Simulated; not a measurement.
The numbers below are computed, except where a source is named.
All-electron atom: the fluorine ion F7+ in [He].

Level of theory: Dirac Kohn-Sham, PBE, spin-unpolarised, spherical densities, point nucleus (a radial shooting solver on a logarithmic mesh with Libxc functionals).

Energy parts (Ry):
total: -151.01969
kinetic: 151.24412
electron-nucleus: -313.16772
Hartree: 21.59282
exchange-correlation: -10.68890

Orbitals (lengths in bohr, moments of r in powers of bohr; r(90%) holds 90 % of the orbital's charge):
| orbital | occ. | eigenvalue (Ry) | r(90%) |
|---|---|---|---|
| 1s1/2 | 2 | -66.18723 | 0.311 |

The highest occupied level is 1s1/2 at -900.52 eV. Summed over all electrons, <r^2> = 0.08168 bohr^2, which gives a Langevin (diamagnetic) susceptibility term of -0.0647 x 10^-6 cm^3/mol. For comparison, the ionisation energy in NIST's Atomic Spectra Database is 953.90 eV (theoretical). In exact Kohn-Sham theory the highest level is minus the ionisation energy, but local and semilocal functionals leave it too shallow, through self-interaction and a potential that decays too fast; potentials with the right tail come closer.

The run behind this needed 0.04 s (wall time) on one thread (processor not recorded).
